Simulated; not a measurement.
`BSBS` + `CBP` → `PBS` + `BSBC`  (redistribution)

Program: an electronic-structure code. Geometries: PBE0-D4/def2-TZVP. ΔE: electronic, gas phase. CCSD(T)/CBS is the MP2 limit (def2-TZVPP, def2-QZVPP) plus CCSD(T) − MP2 in def2-TZVPP, frozen cores. Each species was taken in one conformer, which may not be the lowest.

```
species  CCSD(T)/CBS(def2) energy (Eh)
 `BSBS`                     -847.60163
  `CBP`                     -407.38441
  `PBS`                     -765.92930
 `BSBC`                     -489.06011
```

(1) Work out ΔE.

Largest T1 diagnostic among the species: 0.016.

Results:

(1) ΔE = (-765.92930) + (-489.06011) − (-847.60163) − (-407.38441) = -0.00337 Eh = -0.09 eV.

Leaving LDA and LC-ωPBE aside and taking each functional with its dispersion term where it has one, the values, not all of them listed here, spread over 0.02 eV, from BHLYP-D4 to PBE-D4.

Wall times of runs on species here: PBE0-D4/def2-TZVP vibrational analysis (4 runs), 62 s to 2 min each. They ran on 2 threads of various Intel Xeon processors. Shared hosts; development build.
